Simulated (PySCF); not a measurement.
Job file and geometry (Å, from GFN2-xTB) of an NMR shielding run on SMILES C([Si@H]1C[Si@@H](C)[C@@H]1F)[SiH3], C4H13FSi3, PySCF 2.14.0, density-fitted response routines, GIAO PBE0/pcSseg-1 NMR shielding, non-relativistic, gas phase; density fitting, a coarse starting grid and PySCF grid level 2 are the driver's defaults:

```
$ OMP_NUM_THREADS=1 python probes_run.py task.json out

{"job": {"kind": "nmr", "xc": "PBE0", "basis": "pcSseg-1"}, "charge": 0, "multiplicity": 1}
C     -2.795909     0.350134     1.208666
Si    -2.108455    -0.174310    -0.479511
C     -0.920137    -1.681985    -0.389579
Si     0.619254    -0.642544    -0.890371
C      1.908339    -0.426168     0.483288
Si     3.207934     0.921272     0.153464
C     -0.577886     0.873384    -1.043938
F     -0.689749     1.356076    -2.352390
H     -2.002936     0.446879     1.944331
H     -3.504540    -0.383747     1.578844
H     -3.311355     1.303241     1.148447
H     -3.152750    -0.252593    -1.503538
H     -0.859188    -2.161234     0.584320
H     -1.161775    -2.466323    -1.101127
H      1.218874    -1.017480    -2.172659
H      1.395843    -0.201806     1.418779
H      2.414124    -1.378211     0.637720
H      4.146354     0.973365     1.280771
H      3.946012     0.602546    -1.069422
H      2.552435     2.223185     0.027436
H     -0.333408     1.753263    -0.443270
```

**Question.** What does the program print?

**Answer.** 
```
coarse grid: 18368 points
cycle   1  E = -1127.7034861555  dE =  4.179e-01  |g| = 6.629e-01  |ddm| = 4.087e+00
cycle   2  E = -1127.6618194018  dE =  4.167e-02  |g| = 8.184e-01  |ddm| = 1.136e+00
cycle   3  E = -1127.7984876367  dE = -1.367e-01  |g| = 7.414e-02  |ddm| = 6.503e-01
cycle   4  E = -1127.7992513358  dE = -7.637e-04  |g| = 3.603e-02  |ddm| = 7.315e-02
cycle   5  E = -1127.7995174870  dE = -2.662e-04  |g| = 5.968e-03  |ddm| = 3.131e-02
cycle   6  E = -1127.7995256232  dE = -8.136e-06  |g| = 2.306e-03  |ddm| = 9.595e-03
final grid: 162056 points
cycle   7  E = -1127.8522437831  dE = -2.928e-05  |g| = 1.025e-02  |ddm| = 2.555e-02
cycle   8  E = -1127.8522225665  dE =  2.122e-05  |g| = 1.429e-02  |ddm| = 2.072e-02
cycle   9  E = -1127.8522688890  dE = -4.632e-05  |g| = 1.137e-03  |ddm| = 1.179e-02
cycle  10  E = -1127.8522690890  dE = -2.000e-07  |g| = 3.091e-04  |ddm| = 9.548e-04
cycle  11  E = -1127.8522691045  dE = -1.547e-08  |g| = 6.144e-05  |ddm| = 2.365e-04
cycle  12  E = -1127.8522691053  dE = -7.678e-10  |g| = 2.766e-05  |ddm| = 9.299e-05
converged SCF energy = -1127.8522691053

GIAO shielding tensors (ppm)
atom      isotropic    diamagn.    paramagn.     s11        s22        s33       span
  0 C      188.923     253.642     -64.719    182.208    189.880    194.680     12.472
  1 Si     357.698     881.806    -524.108    325.293    366.478    381.324     56.030
  2 C      187.537     259.488     -71.951    174.566    188.743    199.302     24.736
  3 Si     355.701     882.417    -526.716    321.616    370.740    374.749     53.133
  4 C      194.165     259.770     -65.605    190.272    193.594    198.630      8.359
  5 Si     427.531     879.111    -451.580    404.416    410.813    467.364     62.948
  6 C       89.948     254.334    -164.385     38.392     79.126    152.326    113.934
  7 F      466.104     473.243      -7.139    405.605    491.836    500.869     95.264
  8 H       31.557      34.060      -2.503     26.951     30.686     37.035     10.085
  9 H       31.422      28.547       2.875     26.888     28.298     39.080     12.191
 10 H       31.331      29.240       2.091     26.892     27.966     39.136     12.244
 11 H       26.596      29.758      -3.163     23.637     24.845     31.305      7.668
 12 H       31.720      33.766      -2.045     28.221     29.171     37.769      9.547
 13 H       30.837      31.009      -0.172     26.687     27.625     38.198     11.511
 14 H       26.634      30.865      -4.232     23.357     25.705     30.839      7.482
 15 H       31.885      35.670      -3.786     26.744     30.707     38.202     11.458
 16 H       31.696      31.275       0.421     25.982     29.411     39.696     13.714
 17 H       27.586      27.859      -0.273     23.861     25.199     33.699      9.837
 18 H       27.756      28.300      -0.544     24.127     26.009     33.132      9.005
 19 H       27.652      29.141      -1.489     23.761     27.101     32.094      8.333
 20 H       26.246      33.909      -7.663     24.067     25.233     29.439      5.372
```

Size and cost of the density-fitted run: 222 basis functions, 70 s wall time on 1 thread of an Arm Neoverse N1, shared host; peak memory 1.1 GiB.
